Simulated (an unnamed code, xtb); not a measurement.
**Ranking isomers of CH5FOSi**

3 gas-phase structures of CH5FOSi, found in a search over its isomers (lower ones may exist). Each was relaxed with GFN2-xTB; where two conformers were screened, the lower at r2SCAN-D4/def2-SVP is listed:

A. `FCO[SiH3]`, a singlet
B. `C[Si@H](O)F`, a singlet
C. `CO[SiH2]F`, a singlet

Question: Which do you expect lowest at r2SCAN-D4/def2-SVP, and how would the others follow?

Answer: Calculated order at r2SCAN-D4/def2-SVP: B (0.000), C (1.041), A (2.845) eV.

Energies above the lowest of each column, in eV; the last columns are at PBE0-D3(BJ)/def2-SVP geometries and were run for some of them only (a dash: not run or not comparable):

```
structure  GFN2-xTB  HF/STO-3G  r2SCAN-D4/def2-SVP  PBE0-D3(BJ)/def2-SVP  CCSD(T)/def2-TZVP
        B     0.101      0.000               0.000                 0.000              0.000
        C     0.000      0.608               1.041                 0.999              1.043
        A     1.602      1.201               2.845                     –                  –
```

CCSD(T)/def2-TZVP puts B lowest of those it was run on; GFN2-xTB picks C. Some further structures that were screened fall inside this span and aren't listed. Flexible structures stand in one conformer each, not always the lowest. Frequencies (PBE0-D3(BJ)/def2-SVP) were run for B, C alone.

Programs: unnamed code, xtb 6.7.1.

Wall time of the runs with 9 atoms in the input: unnamed code (12 runs), 0.06 to 24 s each. They ran on 2 threads of AMD EPYC 9B45 (Zen 5). The hosts were shared, and the unnamed code was a development build.
